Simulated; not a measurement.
`CN1BC1` + `F[C]1(S)[NH][AlH]1` → `CS[C]1(F)[NH][AlH]1` + `B1CN1` at 600 K and 1 bar (substitution at a C–N bond).

Isolated molecules relaxed with PBE0-D4/def2-TZVP; ΔE leaves out vibrations. CBS: MP2 limit from def2 TZ/QZ plus the TZ coupled-cluster correction, frozen cores. This one scheme is used for every species. Each species was taken in one conformer, which may not be the lowest.

```tsv
species	CCSD(T)/CBS energy (Eh)	H − E (kJ/mol)	S (J/(mol·K))
`CN1BC1`	-159.17491	263.3	358.3
`F[C]1(S)[NH][AlH]1`	-834.09202	160.5	412.9
`CS[C]1(F)[NH][AlH]1`	-873.35236	251.0	471.0
`B1CN1`	-119.91915	176.3	306.2
```

H − E and S are ideal-gas, rigid-rotor, harmonic terms from PBE0-D4/def2-TZVP, for one conformer and one mirror image of each species. 1 Eh = 2625.50 kJ/mol, R = 8.31446 J/(mol·K).

**Question.** By hand: ΔE, ΔH, ΔS and ΔG.

**Answer.** ΔE = (-873.35236) + (-119.91915) − (-159.17491) − (-834.09202) = -0.00458 Eh = -12.0 kJ/mol. Δ(H − E) = 251.0 + 176.3 − 263.3 − 160.5 = 3.5, so ΔH = -8.5 kJ/mol. ΔS = 471.0 + 306.2 − 358.3 − 412.9 = 6.0 J/(mol·K). ΔG = -8.5 − 600 × (6.0)/1000 = -12.1 kJ/mol.

**Question.** By hand: the equilibrium constant, and the temperature at which ΔG would vanish if ΔH and ΔS stayed fixed.

**Answer.** log₁₀ K = −ΔG/(RT ln 10) = 1.1. ΔH and −TΔS have one sign here, so there is no such temperature.

TΔS isn't small against ΔH here. A doubt of 5 kJ/mol in ΔE shifts log₁₀ K by 0.4 here. Other conformers and mirror images would add mixing entropy, several J/(mol·K) or more a flexible species. These are equilibria of isolated gas molecules and say nothing of rates. Largest T1 diagnostic: 0.015 (customary marks: 0.02 for closed shells, 0.045 for open ones).

ΔS is within the doubt of such terms, so its sign, and with it that verdict, could turn.

Wall-clock times of runs on species here (7 to 11 atoms): PBE0-D4/def2-TZVP relaxation (4 runs), 7 to 45 s each; PBE0-D4/def2-TZVP vibrational analysis (4 runs), 29 s to 5.2 min each. They ran on 2 to 4 threads of various Arm Neoverse and Intel Xeon processors. The hosts were shared with other jobs. The program was a development build.
